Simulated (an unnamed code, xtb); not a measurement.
# Redistribution: C2H5Br + C2H3ClF2 → C3H8 + CBrClF2

Species: C2H5Br (bromoethane) `CCBr`, singlet; C2H3ClF2 (1-chloro-1,1-difluoroethane) `CC(F)(F)Cl`, singlet; C3H8 (propane) `CCC`, singlet; CBrClF2 `FC(F)(Cl)Br`, singlet. The partners trade Br for CH3; both sit on C, so the bond types are kept.

Shapes, held fixed at every level: PBE0-D4/def2-TZVP. Programs: unnamed code, xtb 6.7.1. The zero-point and thermal change to 298 K, harmonic and unscaled (PBE0-D4/def2-TZVP), is -1.5 kJ/mol.

```
                level                   kind  ΔH(298 K) (kJ/mol)  less CCSD(T)/def2-TZVPP core time (sum over the molecules)
             GFN0-xTB         semi-empirical               -10.4                    -71.8                                  –
        HF/def2-TZVPP           Hartree–Fock               +77.2                    +15.8                                  –
     SPW92/def2-TZVPP                    LDA               +49.2                    -12.2                               11 s
  B3LYP-D4/def2-TZVPP          global hybrid               +56.6                     -4.8                               37 s
  BHLYP-D4/def2-TZVPP          global hybrid               +64.7                     +3.3                               26 s
r2SCAN0-D4/def2-TZVPP          global hybrid               +60.7                     -0.7                               42 s
         MP2/def2-SVP    perturbation theory               +56.7                     -4.7                                  –
   CCSD(T)/def2-TZVPP  coupled cluster or CI               +61.4                      0.0                            7.3 min
```

The highest level, CCSD(T)/def2-TZVPP, gives ΔH(298 K) = +61.4 kJ/mol; the levels span -10.4 to +77.2. They disagree on the sign: 7 of 8 are positive. GFN0-xTB strays far from the other rows. The column of differences is taken from that level and isn't an error. No measured value is set beside it here. Relativity is left out for Br unless named. Correlated rows may include outer-core shells of Br, which these sets cover unevenly. Core time is wall time times threads, on shared x86 and Arm servers, and rough.

Run times: wall time, on various Arm Neoverse and Intel Xeon processors (where recorded). BHLYP-D4/def2-TZVPP single point in the unnamed code (4 runs, 5 to 11 atoms), 2 to 3.3 s each on 2 to 4 threads; r2SCAN0-D4/def2-TZVPP single point in the unnamed code (4 runs, 5 to 11 atoms), 3 to 5.5 s each on 2 to 4 threads; PBE0-D4/def2-TZVP vibrational analysis in the unnamed code (4 runs, 5 to 11 atoms), 60 s to 1.7 min each on 2 to 4 threads. This isn't a like-for-like benchmark. Some hosts were shared with other jobs. The unnamed code was a development build.
